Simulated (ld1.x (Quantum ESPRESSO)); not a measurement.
## Yb (Z = 70): PAW pseudisation with PBE, scalar-relativistic reference atom.

ytterbium, PAW, made with ld1.x (Quantum ESPRESSO) 7.5 (PBE, scalar-relativistic). Core [Kr] 4d10, reference 4f13 5s2 5p6 5d0 6s0 6p0 (charge +3). Waves: 5s (bound): rcut 1.50, rcutus 1.65 bohr; 6s (bound, empty): rcut 1.50, rcutus 1.65 bohr; 5p (bound): rcut 1.95, rcutus 2.50 bohr; 6p (bound, empty): rcut 1.95, rcutus 2.50 bohr; 5d (bound, empty): rcut 2.00, rcutus 2.70 bohr; 5d channel at -1.3 Ry: rcut 2.00, rcutus 2.70 bohr; 4f (bound): rcut 0.70, rcutus 0.85 bohr; 4f channel at 1.05 Ry: rcut 0.70, rcutus 0.85 bohr. Local part: all-electron potential smoothed inside 1.10 bohr (lloc = -1). Core correction: Bessel-smoothed model core inside 0.60 bohr. Augmentation charge: BESSEL, radius 0.75 bohr.

All-electron outer shells of the reference configuration (PBE, scalar-relativistic, ld1.x):

| shell | level (eV) | outermost node (bohr) | outermost maximum (bohr) |
| --- | --- | --- | --- |
| 4p | -372.32 | 0.26 | 0.48 |
| 4d | -211.82 | 0.24 | 0.49 |
| 5s | -85.77 | 0.58 | 1.07 |
| 5p | -57.10 | 0.62 | 1.21 |
| 4f | -36.00 | – | 0.48 |
| 5d | -25.06 | 0.70 | 1.67 |
| 6s | -24.25 | 1.41 | 2.66 |
| 6p | -18.02 | 1.66 | 3.16 |

Question: What does a ghost test show?

Answer: Ghost states, extra bound levels that the all-electron valence spectrum of the same l lacks: s at -95.8 eV, d at -51.3 eV (p not tested). A true bound ghost makes a file unfit for plane-wave use. The logarithmic derivative shows an extra or strongly shifted pseudo pole above the reference energy (p near 0.09 Ry).

Question: Is the overlap operator S = 1 + Σ q|β⟩⟨β| positive definite (Bessel basis up to 400 Ry)?

Answer: No: its lowest eigenvalue is -0.599, in the p channel, so the generalised eigenproblem breaks down once the basis is large enough.

Test run stopped at test 1 of 7 (negative rho).

Its overlap operator is not positive definite in a basis up to 400 Ry (lowest eigenvalue p -0.60), so the file is unfit for use: the generalised eigenproblem breaks down once the basis is large enough, and its test numbers describe a broken file.

The calculation behind this needed 1.3 s (wall time) on one thread (processor not recorded).
